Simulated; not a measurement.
Reaction (ligand exchange at the Si–N bond): `C[N]([GeH3])[SiH2]F` + `OC(O)F` → `OC(F)O[SiH2]F` + `C[NH][GeH3]`

Gas-phase electronic energies from the program, PBE0-D4/def2-TZVP geometries. CCSD(T)/CBS adds triple-zeta CCSD(T) − MP2 to the extrapolated MP2 energy (def2 sets, frozen cores). For Ge outer-core shells are correlated without core-valence functions, which leaves a few kJ/mol of doubt a bond. Scalar relativity is left out up to krypton. Each species was taken in one conformer, which may not be the lowest.

```json
{"species": "`C[N]([GeH3])[SiH2]F`", "MP2/CBS(def2) energy (Eh)": "-2562.55975"}
{"species": "`OC(O)F`", "MP2/CBS(def2) energy (Eh)": "-289.95550"}
{"species": "`OC(F)O[SiH2]F`", "MP2/CBS(def2) energy (Eh)": "-679.51658"}
{"species": "`C[NH][GeH3]`", "MP2/CBS(def2) energy (Eh)": "-2173.00738"}
```

Problem. Work out ΔE.

Solution. ΔE = (-679.51658) + (-2173.00738) − (-2562.55975) − (-289.95550) = -0.00871 Eh = -22.9 kJ/mol. CCSD(T)/CBS gives -24.4 kJ/mol.

Largest T1 diagnostic among the species: 0.012.

The D4 term adds +6.1 kJ/mol with B3LYP and +3.3 kJ/mol with PBE0; it sums over pairs of atoms, weighted by their polarisabilities, and B3LYP, whose exchange is more repulsive, gets the larger term. In def2-TZVPP, CCSD(T) changes the Hartree–Fock value by +17.1 kJ/mol (the triples alone add +2.3 kJ/mol) and MP2 changes it by +18.7 kJ/mol.

B3LYP here is the variant with VWN-RPA as its local correlation; programs differ in this.

Wall times of runs on species here (7 to 13 atoms): PBE0-D4/def2-TZVPP single point (4 runs), 2.1 to 11 s each on 2 to 4 threads, plus one NVIDIA H100 GPU for one of the runs; PBE0-D4/def2-TZVP vibrational analysis (3 runs), 60 s to 2.8 min each on 2 threads, plus one NVIDIA H100 GPU for one of the runs. They ran on Arm Neoverse V1 or Intel Xeon Platinum 8488C (where recorded). Some hosts and some GPUs were shared, so the times are rough. The program was a development build.
